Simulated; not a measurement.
Species: Ds I. Configuration: [Rn] 5f14 6d8 7s1 7p1 (a chosen configuration; the ground configuration is not known).

Method: Dirac Kohn-Sham, LDA (Slater exchange, Perdew-Wang correlation), spin-unpolarised, spherical densities, point nucleus; open shells fill j = l - 1/2 first; computed with a radial shooting solver on a logarithmic mesh with Libxc functionals.

Energy parts (hartree):
total: -45172.2744
kinetic: 64511.8027
electron-nucleus: -125216.2373
Hartree: 16189.7122
exchange-correlation: -657.5520

Orbitals (lengths in bohr, moments of r in powers of bohr; r(90%) holds 90 % of the orbital's charge):
orbital,occ.,eigenvalue (hartree),<1/r>,r(90%),<r^2>,small-component weight
1s1/2,2,-6738.211,182.6,0.0192,0.0001483,1.99e-01
2s1/2,2,-1357.076,48.45,0.0670,0.002118,4.89e-02
2p1/2,2,-1313.811,48.08,0.0568,0.001385,4.90e-02
2p3/2,4,-952.8471,28.13,0.0743,0.002538,3.74e-02
3s1/2,2,-361.2481,16.94,0.164,0.01400,1.71e-02
3p1/2,2,-342.0661,16.75,0.156,0.01232,1.70e-02
3p3/2,4,-255.1154,11.43,0.188,0.01832,1.36e-02
3d3/2,4,-227.8925,11.33,0.167,0.01343,1.35e-02
3d5/2,6,-212.7702,10.53,0.175,0.01495,1.28e-02
4s1/2,2,-101.8618,7.184,0.339,0.06315,6.62e-03
4p1/2,2,-92.89916,7.038,0.338,0.06169,6.50e-03
4p3/2,4,-68.30813,5.225,0.397,0.08614,5.16e-03
4d3/2,4,-55.15977,5.059,0.394,0.08202,4.94e-03
4d5/2,6,-51.13514,4.770,0.410,0.08901,4.66e-03
4f5/2,6,-33.84207,4.555,0.393,0.07677,4.31e-03
4f7/2,8,-32.66712,4.448,0.400,0.07985,4.20e-03
5s1/2,2,-25.81259,3.305,0.660,0.2460,2.48e-03
5p1/2,2,-21.92465,3.178,0.679,0.2574,2.36e-03
5p3/2,4,-14.96410,2.473,0.800,0.3575,1.82e-03
5d3/2,4,-9.53554,2.267,0.866,0.4079,1.58e-03
5d5/2,6,-8.54711,2.146,0.904,0.4443,1.47e-03
5f5/2,6,-2.21765,1.751,1.13,0.6492,1.03e-03
5f7/2,8,-2.02050,1.704,1.16,0.6829,9.82e-04
6s1/2,2,-4.45377,1.441,1.37,1.056,7.05e-04
6p1/2,2,-3.11871,1.317,1.49,1.233,6.06e-04
6p3/2,4,-1.75692,1.013,1.86,1.882,4.02e-04
6d3/2,4,-0.34534,0.7271,2.74,3.765,2.08e-04
6d5/2,4,-0.25128,0.6643,3.03,4.544,1.74e-04
7s1/2,1,-0.35562,0.4993,3.77,7.483,9.67e-05
7p1/2,1,-0.12582,0.3756,5.19,13.42,5.18e-05
7p3/2,0,-0.04730,0.2592,7.55,27.79,2.30e-05

The highest occupied level is 7p1/2 at -3.424 eV. The density falls to 0.001 e/bohr^3 at r = 4.63 bohr. Summed over all electrons, <r^2> = 85.18 bohr^2, which gives a Langevin (diamagnetic) susceptibility term of -67.5 x 10^-6 cm^3/mol.

The calculation behind this took 0.33 s of wall time on one thread (processor not recorded).
